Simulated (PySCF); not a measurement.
# Potential energy of AtC along the bond

Set-up: basis At aug-cc-pVDZ-PP with ECP60, C aug-cc-pVDZ; scalar-relativistic core potentials; PySCF 2.14. Energies in eV from At + C in their ground configurations at the same level. State: ²Π (doublet), unpaired electrons π ↑.

All columns are PBE0. A positive dipole means At(−)C(+).

```json
{"R (Å)": "1.850", "E (eV)": "-1.702", "μ (D)": "-2.90", "Mulliken charge on At (basis-dependent)": "0.83", "HOMO (eV)": "-5.58", "LUMO (eV)": "-3.05", "Mayer bond order": "1.36", "⟨S²⟩": "0.76"}
{"R (Å)": "1.936", "E (eV)": "-2.272", "μ (D)": "-2.60", "Mulliken charge on At (basis-dependent)": "0.75", "HOMO (eV)": "-5.82", "LUMO (eV)": "-3.24", "Mayer bond order": "1.34", "⟨S²⟩": "0.76"}
{"R (Å)": "2.022", "E (eV)": "-2.580", "μ (D)": "-2.29", "Mulliken charge on At (basis-dependent)": "0.67", "HOMO (eV)": "-6.06", "LUMO (eV)": "-3.43", "Mayer bond order": "1.35", "⟨S²⟩": "0.76"}
{"R (Å)": "2.087", "E (eV)": "-2.686", "μ (D)": "-2.04", "Mulliken charge on At (basis-dependent)": "0.60", "HOMO (eV)": "-6.23", "LUMO (eV)": "-3.57", "Mayer bond order": "1.36", "⟨S²⟩": "0.76"}
{"R (Å)": "2.151", "E (eV)": "-2.713", "μ (D)": "-1.79", "Mulliken charge on At (basis-dependent)": "0.54", "HOMO (eV)": "-6.39", "LUMO (eV)": "-3.72", "Mayer bond order": "1.38", "⟨S²⟩": "0.76"}
{"R (Å)": "2.216", "E (eV)": "-2.679", "μ (D)": "-1.54", "Mulliken charge on At (basis-dependent)": "0.47", "HOMO (eV)": "-6.54", "LUMO (eV)": "-3.86", "Mayer bond order": "1.39", "⟨S²⟩": "0.76"}
{"R (Å)": "2.302", "E (eV)": "-2.564", "μ (D)": "-1.20", "Mulliken charge on At (basis-dependent)": "0.38", "HOMO (eV)": "-6.73", "LUMO (eV)": "-4.04", "Mayer bond order": "1.40", "⟨S²⟩": "0.76"}
{"R (Å)": "2.409", "E (eV)": "-2.347", "μ (D)": "-0.80", "Mulliken charge on At (basis-dependent)": "0.29", "HOMO (eV)": "-6.92", "LUMO (eV)": "-4.27", "Mayer bond order": "1.40", "⟨S²⟩": "0.77"}
{"R (Å)": "2.538", "E (eV)": "-2.025", "μ (D)": "-0.35", "Mulliken charge on At (basis-dependent)": "0.18", "HOMO (eV)": "-7.08", "LUMO (eV)": "-4.52", "Mayer bond order": "1.38", "⟨S²⟩": "0.78"}
{"R (Å)": "2.710", "E (eV)": "-1.562", "μ (D)": "0.18", "Mulliken charge on At (basis-dependent)": "0.07", "HOMO (eV)": "-7.18", "LUMO (eV)": "-4.83", "Mayer bond order": "1.31", "⟨S²⟩": "0.84"}
```

A fit through these points gives, at Re = 2.144 Å, μ = -1.81 D and dμ/dR = 3.90 D/Å; the reduced mass is 11.35 u.

How strong is the fundamental in the double-harmonic approximation, I = 42.26·(dμ/dR)²/μred km/mol?

I = 42.26·(3.90)²/11.35 = 56.6 km/mol at PBE0.

Spin–orbit coupling is left out, which matters for elements this heavy, above all for dissociation energies. The state is the lowest determinant that a PBE0 search found; another state may lie lower at other levels.
